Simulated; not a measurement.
Trial structure: Si(OH)4, start shape: tetrahedral.

```xyz
9

Si    -0.0477     0.0000     0.0674
O     -0.0477     0.0000     1.8137
H     -0.9268     0.0000     2.2236
O      1.5987     0.0000    -0.5147
H      2.2783     0.0000     0.1775
O     -0.8709     1.4258    -0.5147
H     -0.5566     1.7605    -1.3691
O     -0.8709    -1.4258    -0.5147
H     -0.5566    -1.7605    -1.3691
```
Charge 0, spin multiplicity 1.

The numbers are results of PBE0/def2-TZVP, restricted, not measurements.

After 8 energy evaluations the energy has fallen by 18.6 kcal/mol and the intended bonds are there, in a shape that is tetrahedral. The end point (Cs): saddle of order 2, 282i, 175i cm⁻¹. The lowest imaginary mode moves mainly H7, H9. The symmetry of the start probably held the run here.
Displaced along the imaginary mode, the structure relaxes by a further 3.09 kcal/mol and now the bonds are those of the previous point, in a shape that is tetrahedral (now against before: another conformation, H–O–Si–O torsions 37/81° against 0/29/60/93°). The end point (S4): minimum.

Final distances Si1–O2 1.631 Å, Si1–O4 1.631 Å, Si1–O6 1.631 Å, Si1–O8 1.631 Å; angles at Si1 106, 106, 106, 106, 116, 116°.

Bonds are judged by distance (1.2 times the sum of covalent radii, 1.32 for bridging hydrogen, 1.5 where pieces are held stiffly; atoms across a flat four-ring of two O, N, S or halogen bridges, and doubly bridged s-block atoms, are not joined).
